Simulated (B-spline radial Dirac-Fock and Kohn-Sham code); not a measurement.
**How the binding energies of At⁷⁷⁺ add up**

System: At⁷⁷⁺ in the configuration [He] 2s2 2p4; nuclear rms radius 5.5391 fm (A = 210).

The run's input, task.json:

```json
{"items": [{
  "Z": 85,
  "q": 77,
  "cfg": [[1, 0, 2], [2, 0, 2], [2, 1, 4]],
  "A": 210,
  "rrms": 5.5391,
  "do": ["binding"]
}]}
```

Command: `python xray_run.py task.json out`

The computed values come from an atomic code on a B-spline grid: Dirac-Fock ΔSCF + Breit + QED. Correlation and solid-state effects are left out. Energies are counted from the vacuum level.

All terms are in eV, carry their sign (relaxation lowers the binding energy) and add up to the binding energy; ⟨r⟩ is the mean radius of the orbital in the initial state.

```
subshell  −ε (Koopmans)  relaxation    Breit      QED  binding energy  ⟨r⟩ (bohr)
       K       104930.3      -19.59  -325.83  -195.42        104389.4       0.015
      L1        25288.1       -2.09   -37.97   -32.69         25215.3       0.062
    L2,3        22986.1       -2.55   -41.47    -3.89         22938.2       0.059
```

For the deepest level, K (1s), the Breit terms make up -0.312 % of the binding energy, QED -0.187 % and orbital relaxation -0.019 %.

Going to the tabulated ground configuration of the next ion removes an electron from L2,3 (2p), computed at 22938.2 eV. NIST lists 22030 ± 120 eV as the ionisation energy of this species (theoretical), -908.20 eV from the computed value. Where a p, d or f shell is open in either ion the computed value averages over both j values and all terms, while the table refers to the lowest levels; that difference holds spin-orbit splitting (largest in heavy or highly charged ions), term energies where several electrons share open shells, and correlation, and it can reach 10 % or more.
